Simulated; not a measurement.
Reaction (substitution at a C–C bond): `C=C=CCF` + `[NH2][AlH2]` → `FC[NH][AlH2]` + `C=C=C`

Calculated with an electronic-structure code (gas phase, PBE0-D4/def2-TZVP geometries, no zero-point term in ΔE). CCSD(T)/CBS is the MP2 limit (def2-TZVPP, def2-QZVPP) plus CCSD(T) − MP2 in def2-TZVPP, frozen cores. This one scheme is used for every species. Functionals use def2-TZVPP. Each species was taken in one conformer, which may not be the lowest.

| level | ΔE (kcal/mol) | difference from CCSD(T)/CBS |
| --- | --- | --- |
| LDA (SPW92) | 1.7 | -1.2 |
| PBE-D4 | 2.0 | -0.9 |
| B97M-V | 2.7 | -0.2 |
| r2SCANh-D4 | 2.3 | -0.6 |
| revPBE | 2.2 | -0.7 |
| BLYP | 1.9 | -1.0 |
| r2SCAN0 | 2.3 | -0.6 |
| HF/def2-SVP | -0.2 | -3.1 |
| MP2/def2-QZVPP | 3.2 | 0.3 |
| SCS-MP2/def2-QZVPP | 3.0 | 0.1 |
| CCSD(T)/CBS | 2.9 | 0 |

Largest T1 diagnostic among the species: 0.012.

At CCSD(T), def2-SVP lies −2.1 kcal/mol from the extrapolated value and def2-TZVPP −0.5 kcal/mol. Leaving LDA and LC-ωPBE aside and taking each functional with its dispersion term where it has one, the values, not all of them listed here, spread over 1.0 kcal/mol, from BLYP-D4 to B97M-V.

CCSD(T)/CBS has its own doubt, a few kJ/mol and more with outer-core shells, so smaller differences from it don't rank the levels.

Wall times of runs on species here (6 to 10 atoms): BLYP-D4/def2-TZVPP single point (4 runs), 0.6 to 1.8 s each; CCSD(T)/def2-QZVPP single point (2 runs), 77 s to 1.9 min each. They ran on 2 to 4 threads of Arm Neoverse V1 or Arm Neoverse V2 (where recorded). Some hosts were shared, and the program was a development build.
